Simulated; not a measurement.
Spin states of NiH2, started bent 150. Each multiplicity (3, 5) was relaxed separately, from its own PBE0/def2-TZVP geometry; that of the triplet:

```xyz
3

Ni     0.0033     0.0165    -0.4261
H      1.3984    -0.0117     0.2241
H     -1.4017    -0.0048     0.2021
```

Charge 0. Energies are electronic, without zero-point terms. Runs at multiplicity 1 are not shown (unconverged, doubtful or too high), so this orders the listed states alone. The multiplicity alone is fixed; the spatial state is the one that the search reached.

Problem. Which multiplicity is lowest with frozen-core CCSD(T)/def2-TZVP (unrestricted), and by how much?

Solution. Triplet < quintet. The triplet lies lowest; the quintet follows 70.0 kcal/mol above it.

```
state    ΔE (kcal/mol)  <S²> of the reference  point group                                                          bonding  Hessian
-------  -------------  ---------------------  -----------  ---------------------------------------------------------------  -------
triplet            0.0                   2.02          C2v                                           same bonds, bent, 139°  minimum
quintet           70.0                   6.02          C2v  same bonds, bent, 52°, with the ligands H···H only 1.49 Å apart  minimum
```

- triplet: distances Ni1–H2 1.543 Å, Ni1–H3 1.543 Å; angles at Ni1 139°.
- quintet: distances Ni1–H2 1.691 Å, Ni1–H3 1.691 Å; angles at Ni1 52°.

Frozen core orbitals: 5, fewer than the noble-gas cores hold.
triplet: The T1 diagnostic is 0.056, a warning sign for a single-reference method.
